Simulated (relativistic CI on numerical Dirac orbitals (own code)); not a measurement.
**Md⁴⁺: sensitivity of the levels to the model**

Base calculation: Dirac-Coulomb-Breit CI, orbitals from a KLI potential per configuration, model QED, valence Slater integrals scaled by 0.85, P86 correlation energy added to each configuration.

CI space (outside the closed core [Xe] 4f14 5d10): 5f¹¹6s²6p⁶, 5f¹⁰6s²6p⁶6d, 5f¹³6s²6p⁴, 5f¹⁰6s²6p⁶7s, 5f¹²6s²6p⁵, 5f¹¹6s²6p⁵6d, 5f¹⁰6s²6p⁶5g, 5f¹⁰6s²6p⁶7p, 5f¹¹6s²6p⁵6f, 5f¹⁰6s²6p⁶6f, 5f¹³6p⁶, 5f¹³6s6p⁵. Levels of other configurations are missing.

Variants: (1) no correlation estimate; (2) Slater integrals left unscaled; (3) QED terms removed; (4) only the first 3 configurations. Shifts of the energy above 5f¹¹6s²6p⁶ ⁴I°15/2, in cm⁻¹, for the lowest level and the first level of each name with at least 55 % of one term (blank where a level changes its place among those of its configuration and J or its character, or is not in the variant):

```csv
Level,Base,Δ(1),Δ(2),Δ(3),Δ(4)
5f¹¹6s²6p⁶ ⁴I°15/2,0.0,0.0,0.0,0.0,0.0
5f¹¹6s²6p⁶ ⁴I°13/2,14583.2,-3.9,-140.6,-58.3,+123.8
5f¹¹6s²6p⁶ ⁴F°7/2,25869.9,-4.3,+1971.3,-51.1,+410.7
5f¹¹6s²6p⁶ ²K°15/2,29998.7,-0.9,+2814.9,-52.0,+184.6
5f¹¹6s²6p⁶ ⁴G°9/2,31221.7,-5.7,+2521.3,-59.9,+495.7
5f¹¹6s²6p⁶ ²P°1/2,34979.7,+9.9,+3067.1,-52.9,+1906.0
5f¹¹6s²6p⁶ ⁴D°7/2,40854.8,-7.9,+4437.3,-55.5,+609.9
5f¹¹6s²6p⁶ ²I°11/2,40890.1,+2.8,+4514.3,-51.6,+870.8
5f¹¹6s²6p⁶ ²L°17/2,42751.4,-4.2,+4940.7,-55.7,+33.1
5f¹¹6s²6p⁶ ²H°9/2,49551.4,-1.8,+5194.2,-66.6,+678.5
5f¹¹6s²6p⁶ ²L°15/2,57149.0,-6.9,+4718.8,-114.4,+177.5
5f¹¹6s²6p⁶ ⁴D°1/2,58267.2,-9.5,+4655.5,-114.5,+954.1
5f¹¹6s²6p⁶ ²F°7/2,59738.7,-3.5,+5639.8,-96.5,+645.3
5f¹¹6s²6p⁶ ²F°5/2,74137.5,-8.7,+7243.6,-108.3,+842.7
5f¹⁰6s²6p⁶6d ⁶L21/2,123402.0,-4268.6,-2266.6,-250.5,-594.4
```

At this charge configurations can still be misplaced by up to about 7 % of their energy. Levels and lines within the n = 5 or 6 shells can be off by up to 10 % or somewhat more, and those that change n by about 2 %, since core polarisation is missing. Levels that differ in their count of f electrons can be misplaced by several ten thousand cm⁻¹, since the correlation energy of f electrons is missing or only estimated; rates across such gaps can be off by orders of magnitude.

Ionisation energy from the two ground configurations alone: base 57.91 eV; no correlation estimate 56.29 eV; Slater integrals left unscaled 57.68 eV; QED terms removed 57.87 eV. The NIST ASD value (theoretical) is 54.1 eV. The gap of more than 2 % comes from missing correlation, or from a tabulated value that is itself an estimate.

LS names give the leading component of a level, which can be under half, so a name can repeat, a term be missing and a line seem to break the LS rules.

Run times: 5 timed runs behind this took 0.94 to 18 s of wall time each (median 17 s), on one thread (processor not recorded).
